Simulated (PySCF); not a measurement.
Al(Cl)(NCO)(OH) (CHAlClNO2), SMILES O=C=[N][Al]([OH])[Cl]. Atoms are numbered in the order given.

```xyz
7

Al    -0.4158    -0.5670     0.0000
Cl     1.1816    -1.8973     0.0000
N     -0.1040     1.1687     0.0000
C      0.1794     2.3363     0.0000
O      0.4449     3.4722     0.0000
O     -1.9740    -1.2048     0.0000
H     -2.7967    -0.7142     0.0000
```
Charge 0, spin multiplicity 1.

The structure is a stationary point at PBE0-D3(BJ)/def2-SVP. One conformer was computed; it need not be the lowest.

Method: ωB97X/def2-TZVP (PySCF).

ESP charges are fitted to the potential on shells at 1.4 to 2.0 van der Waals radii. Atomic charges (e):

| atom | ESP fit | Löwdin | IAO | meta-Löwdin |
|---|---|---|---|---|
| Al1 | 1.14 | -0.34 | 1.27 | 1.13 |
| Cl2 | -0.30 | 0.33 | -0.35 | -0.32 |
| N3 | -0.78 | 0.06 | -0.65 | -0.55 |
| C4 | 0.71 | -0.32 | 0.57 | 0.53 |
| O5 | -0.39 | 0.18 | -0.38 | -0.36 |
| O6 | -0.84 | -0.11 | -0.83 | -0.78 |
| H7 | 0.45 | 0.19 | 0.38 | 0.36 |
